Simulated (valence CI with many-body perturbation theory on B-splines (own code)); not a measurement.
**Fl64+: E2, M1 decay**

Level of theory: configuration interaction combined with many-body perturbation theory (CI+MBPT): four valence electrons over a frozen Dirac-Fock core [Kr] 4d10, radial functions for each j: 7 s, 7 p, 7 d, 7 f, 4 g, 2 h, with the one-electron correlation potential Σ1, the two-electron term Σ2, the three-electron term Σ3, Breit, model QED; selected CI, second order for the rest, scaled by the run's own slope (own B-spline code, finite nucleus).

The last digits are not significant, and no measured levels were compared; by estimate large intervals hold to a few tenths of a per cent, small ones and those within an open d or f shell to about a per cent. The list stops below the first excitations out of the core. The start configuration was taken from a lighter ion of the sequence.

Lines 51 to 100 of 120 in falling wavelength, among levels below 2789700 cm⁻¹, chosen from the decays that carry over 1 % of a level's rate. Wavelengths and rates use the calculated energies. Electric multipoles are in the length gauge, E1 and E2 with the static RPA response of the core. Weak lines are less certain than strong ones. Lines between different terms over intervals too small for the method are left out, as are lines whose strength nearly cancels. Branching is blank where the lifetime is uncertain.

Levels are named by their leading jj configuration (3d3/2^4 stands for four electrons in 3d with j = 3/2), which in mixed levels can hold well under half, so a name can repeat and another be missing. Letters in brackets count levels of one name in rising energy.

```csv
λ vac (nm),Upper,Lower,Type,A (s⁻¹),Branch %
27.95,(4f5/2^2 4f7/2^2) J=7 [a],(4f5/2^3 4f7/2) J=6 [a],M1,7.79e+05,59.8
27.89,(4f5/2^2 4f7/2^2) J=4 [b],(4f5/2^3 4f7/2) J=5 [b],M1,7.71e+04,6.2
27.76,(4f5/2^2 4f7/2^2) J=8 [a],(4f5/2^3 4f7/2) J=8,M1,8.09e+05,68.0
27.74,(4f5/2^3 4f7/2) J=2 [a],(4f5/2^4) J=2,M1,6.07e+05,100.0
27.47,(4f5/2^2 4f7/2^2) J=8 [a],(4f5/2^3 4f7/2) J=7,M1,3.81e+05,32.0
27.32,(4f5/2^2 4f7/2^2) J=2 [a],(4f5/2^3 4f7/2) J=3 [b],M1,4.31e+05,21.9
27.30,(4f5/2^2 4f7/2^2) J=1 [a],(4f5/2^3 4f7/2) J=2 [b],M1,6.48e+05,49.7
27.11,(4f5/2^2 4f7/2^2) J=2 [b],(4f5/2^3 4f7/2) J=2 [b],M1,1.01e+06,61.5
27.10,(4f5/2^2 4f7/2^2) J=6 [b],(4f5/2^3 4f7/2) J=5 [b],M1,3.00e+05,40.8
27.08,(4f5/2^2 4f7/2^2) J=4 [a],(4f5/2^3 4f7/2) J=3 [a],M1,5.44e+05,22.8
27.07,(4f5/2^3 4f7/2) J=3 [b],(4f5/2^4) J=2,M1,1.34e+06,95.9
26.97,(4f5/2^2 4f7/2^2) J=3 [a],(4f5/2^3 4f7/2) J=3 [b],M1,8.24e+04,4.5
26.94,(4f5/2^2 4f7/2^2) J=5 [b],(4f5/2^3 4f7/2) J=5 [b],M1,5.11e+05,58.3
26.87,(4f5/2^2 4f7/2^2) J=4 [c],(4f5/2^3 4f7/2) J=5 [b],M1,4.22e+04,2.3
26.39,(4f5/2^2 4f7/2^2) J=5 [a],(4f5/2^3 4f7/2) J=6 [a],M1,6.41e+04,3.5
26.34,(4f5/2^2 4f7/2^2) J=3 [a],(4f5/2^3 4f7/2) J=2 [a],M1,1.05e+06,57.0
26.34,(4f5/2^2 4f7/2^2) J=2 [a],(4f5/2^3 4f7/2) J=3 [a],M1,3.54e+05,18.1
26.23,(4f5/2^2 4f7/2^2) J=6 [a],(4f5/2^3 4f7/2) J=5 [a],M1,2.24e+06,91.2
26.10,(4f5/2^3 4f7/2) J=4 [a],(4f5/2^4) J=4,M1,1.06e+06,100.0
26.02,(4f5/2^2 4f7/2^2) J=3 [a],(4f5/2^3 4f7/2) J=3 [a],M1,5.27e+05,28.7
25.93,(4f5/2^2 4f7/2^2) J=2 [b],(4f5/2^3 4f7/2) J=3 [b],M1,1.49e+05,9.0
25.89,(4f5/2^3 4f7/2) J=2 [b],(4f5/2^4) J=2,M1,2.12e+05,99.8
25.35,(4f5/2^2 4f7/2^2) J=2 [b],(4f5/2^3 4f7/2) J=2 [a],M1,4.77e+05,29.0
25.33,(4f5/2^2 4f7/2^2) J=2 [c],(4f5/2^3 4f7/2) J=2 [b],M1,1.21e+05,6.9
25.27,(4f5/2^2 4f7/2^2) J=2 [a],(4f5/2^3 4f7/2) J=1 [a],M1,1.15e+06,58.7
25.16,(4f5/2^2 4f7/2^2) J=4 [b],(4f5/2^3 4f7/2) J=3 [b],M1,6.10e+05,49.2
25.15,(4f5/2^2 4f7/2^2) J=9,(4f5/2^3 4f7/2) J=8,M1,8.24e+05,100.0
24.84,(4f5/2^2 4f7/2^2) J=4 [a],(4f5/2^3 4f7/2) J=4 [a],M1,1.41e+06,59.2
24.82,(4f5/2^2 4f7/2^2) J=5 [a],(4f5/2^3 4f7/2) J=4 [a],M1,1.15e+06,62.3
24.76,(4f5/2^2 4f7/2^2) J=3 [b],(4f5/2^3 4f7/2) J=2 [b],M1,1.93e+05,22.4
24.67,(4f5/2^2 4f7/2^2) J=8 [b],(4f5/2^3 4f7/2) J=8,M1,6.82e+03,1.7
24.57,(4f5/2^3 4f7/2) J=6 [a],(4f5/2^4) J=4,E2,8.66e+01,3.1
24.44,(4f5/2^2 4f7/2^2) J=8 [b],(4f5/2^3 4f7/2) J=7,M1,3.84e+05,97.9
24.33,(4f5/2^2 4f7/2^2) J=4 [b],(4f5/2^3 4f7/2) J=3 [a],M1,2.52e+05,20.4
24.32,(4f5/2^2 4f7/2^2) J=4 [c],(4f5/2^3 4f7/2) J=3 [b],M1,1.31e+06,72.6
24.29,(4f5/2^2 4f7/2^2) J=2 [c],(4f5/2^3 4f7/2) J=3 [b],M1,3.30e+05,18.9
24.22,(4f5/2^2 4f7/2^2) J=1 [a],(4f5/2^3 4f7/2) J=1 [a],M1,6.49e+05,49.8
24.01,(4f5/2^3 4f7/2) J=3 [a],(4f5/2^4) J=4,M1,4.01e+05,93.4
23.94,(4f5/2^2 4f7/2^2) J=3 [a],(4f5/2^3 4f7/2) J=4 [a],M1,7.80e+04,4.3
23.78,(4f5/2^2 4f7/2^2) J=2 [c],(4f5/2^3 4f7/2) J=2 [a],M1,5.23e+05,29.9
23.77,(4f5/2^2 4f7/2^2) J=3 [b],(4f5/2^3 4f7/2) J=3 [b],M1,1.53e+05,17.8
23.54,(4f5/2^2 4f7/2^2) J=4 [c],(4f5/2^3 4f7/2) J=3 [a],M1,1.51e+05,8.4
23.51,(4f5/2^2 4f7/2^2) J=2 [c],(4f5/2^3 4f7/2) J=3 [a],M1,5.44e+05,31.2
23.51,(4f5/2^2 4f7/2^2) J=6 [b],(4f5/2^3 4f7/2) J=7,M1,2.94e+04,4.0
23.28,(4f5/2^2 4f7/2^2) J=3 [b],(4f5/2^3 4f7/2) J=2 [a],M1,1.85e+05,21.5
23.26,(4f5/2^3 4f7/2) J=3 [b],(4f5/2^4) J=4,M1,5.64e+04,4.0
23.20,(4f5/2^2 4f7/2^2) J=6 [b],(4f5/2^3 4f7/2) J=6 [a],M1,3.57e+05,48.5
23.08,(4f5/2^2 4f7/2^2) J=5 [b],(4f5/2^3 4f7/2) J=6 [a],M1,2.98e+05,34.0
23.04,(4f5/2^2 4f7/2^2) J=7 [b],(4f5/2^3 4f7/2) J=8,M1,2.45e+05,
23.03,(4f5/2^2 4f7/2^2) J=3 [b],(4f5/2^3 4f7/2) J=3 [a],M1,5.46e+04,6.3
```

Cost: the run behind this took 85 s (wall time) on one thread of Intel Xeon at 2.3 GHz. The host was shared, so the time is rough.
